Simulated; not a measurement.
Results at the PBE0-D4/def2-TZVP geometry: HOMO–LUMO gap (B3LYP/def2-TZVPP) 4.44 eV; size of the dipole moment (ωB97M-V/def2-TZVPP) 2.66 D; size of the dipole moment (B3LYP/def2-TZVPP) 2.57 D.

Problem. Which molecule gave them?
A. `[SiH3]C1B[SiH2][SiH2]1`
B. `B[SiH]1C[SiH2][SiH2]1`
C. `[SiH3][Si]1([SiH3])BC1`
D. `N[SiH]1[SiH2]CS1`

Solution. B. The others give `N[SiH]1[SiH2]CS1`: 5.70, 1.34, 1.31; `[SiH3][Si]1([SiH3])BC1`: 4.56, 0.65, 0.66; `[SiH3]C1B[SiH2][SiH2]1`: 4.99, 0.48, 0.49.

B3LYP here is the variant with VWN-RPA as its local correlation; programs differ in this.

Wall times of runs on species here: PBE0-D4/def2-TZVP relaxation (4 runs), 31 to 57 s each. They ran on 4 threads of various Arm Neoverse and Intel Xeon processors. Shared hosts; development build.
